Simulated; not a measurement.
Reactions of CH₆F₂Si₂, SMILES `FC[SiH2][SiH2]F`.

Program: an electronic-structure code. Geometries: PBE0-D4/def2-TZVP. ΔE: electronic, gas phase. CBS: MP2 limit from def2 TZ/QZ plus the TZ coupled-cluster correction, frozen cores. This one scheme is used for every species, atoms too. Functionals use def2-TZVPP. No spin–orbit coupling; open shells (•) take unrestricted orbitals. Spin–orbit coupling would lower the free atoms: a little for C, F, Si. One conformer a species, not always the lowest. Close contacts that the SMILES don't draw, and that count in the energies: F···Al 2.06 Å in `[CH3][AlH][SiH2]CF`.

```csv
reaction,CCSD(T)/CBS(def2) (kcal/mol)
`FC[SiH2][SiH2]F` + H–F → `FCF` + `F[SiH2][SiH3]`,7.4
`FC[SiH2][SiH2]F` + H₂ → `FC[SiH3]` + `F[SiH3]`,-6.5
`FC[SiH2][SiH2]F` + CH₄ → `CC[SiH2][SiH2]F` + H–F,-14.9
`FC[SiH2][SiH2]F` + HCl → `F[SiH2][SiH2]Cl` + `CF`,-27.0
`FC[SiH2][SiH2]F` + H₂ → `C[SiH2][SiH2]F` + H–F,-33.5
`FC[SiH2][SiH2]F` → C• + 2 F• + 6 H• + 2 Si•,?
`FC[SiH2][SiH2]F` + `[CH3][AlH2]` → `[CH3][AlH][SiH2]CF` + `F[SiH3]`,-9.2
`FC[SiH2][SiH2]F` + `BN[SiH3]` → `BN([SiH3])[SiH2]F` + `FC[SiH3]`,?
`FC[SiH2][SiH2]F` + `OCS` → `FCOCS` + `F[SiH2][SiH3]`,?
```

Problem. Fill in the missing values. (Best estimate.)

Solution. The program gave: `FC[SiH2][SiH2]F` → C• + 2 F• + 6 H• + 2 Si•: +894.8 kcal/mol; `FC[SiH2][SiH2]F` + `BN[SiH3]` → `BN([SiH3])[SiH2]F` + `FC[SiH3]`: -16.8 kcal/mol; `FC[SiH2][SiH2]F` + `OCS` → `FCOCS` + `F[SiH2][SiH3]`: +2.2 kcal/mol.

Largest T1 diagnostic: 0.012, for `BN([SiH3])[SiH2]F`.

Wall-clock times of runs on species here (2 to 14 atoms): PBE0-D4/def2-TZVPP single point (19 runs), 0.05 to 5.5 s each; PBE0-D4/def2-TZVP vibrational analysis (16 runs), 0.15 s to 3.8 min each. They ran on 2 to 4 threads of various AMD EPYC, Arm Neoverse and Intel Xeon processors (where recorded). Some hosts were shared with other jobs. The program was a development build.
